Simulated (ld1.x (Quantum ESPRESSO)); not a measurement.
## LDA (PZ) TM dataset for Hg (Z = 80), fully relativistic all-electron reference.

mercury (Hg), norm-conserving Troullier–Martins (Kleinman–Bylander form), made with ld1.x (Quantum ESPRESSO) 7.5 (LDA (PZ), fully relativistic). Core [Kr] 4d10 4f14 5s2, reference 5p6 5d10 6s1 6p0 (charge +1). Waves: 6s (bound): rc 1.95 bohr; 5p (bound): rc 1.00 bohr; 5d (bound): rc 1.65 bohr. Local part: all-electron potential smoothed inside 0.75 bohr (lloc = -1). Core correction: none.

Open shells are filled in proportion to 2j + 1 (rel_dist='average').

All-electron outer shells of the reference configuration (LDA (PZ), scalar-relativistic, ld1.x):

```csv
shell,level (eV),outermost node (bohr),outermost maximum (bohr)
5s,-127.69,0.47,0.82
4f,-105.45,–,0.37
5p,-75.92,0.51,0.93
5d,-19.10,0.55,1.17
6s,-15.11,1.08,2.13
6p,-7.68,1.27,2.84
```

Problem. Does the generator finish with these settings?

Solution. Yes, a potential is produced.

Problem. Estimate the cutoffs (Ry, on a coarse ladder) from which the occupation-weighted sum of valence levels, in a spherical-Bessel basis at the reference potential, stays within 10 and 1 mRy of its value at 400 Ry.

Solution. 140 Ry and 230 Ry.

Problem. Does the potential have ghost states?

Solution. Ghost states, extra bound levels that the all-electron valence spectrum of the same l lacks: s at -860.0 eV, s at -178.2 eV, p3/2 at -159.6 eV, p1/2 at -87.7 eV. A true bound ghost makes a file unfit for plane-wave use. The logarithmic derivative shows an extra or strongly shifted pseudo pole above the reference energy (p1/2 near -6.43 Ry).

Problem. Which valence shell sets the plane-wave cutoff?

Solution. 5p: its level needs 160 Ry to come within 1 mRy, against 50 Ry for 5d.

Its largest configuration-test error is +29 meV (5p6 5d9 6s0 6p0). 6 of 7 tests not solved or not reliable. Not counted: 5p6 5d10 6s1 6p1 (solver errors, printed error -2979 eV); 5p6 5d10 6s2 6p0 (solver errors, printed error -2932 eV); 5p6 5d10 6s0 6p2 (solver errors, printed error -2841 eV); 3 more.

Run time: the calculation behind this needed 4.4 s (wall time) on one thread (processor not recorded).
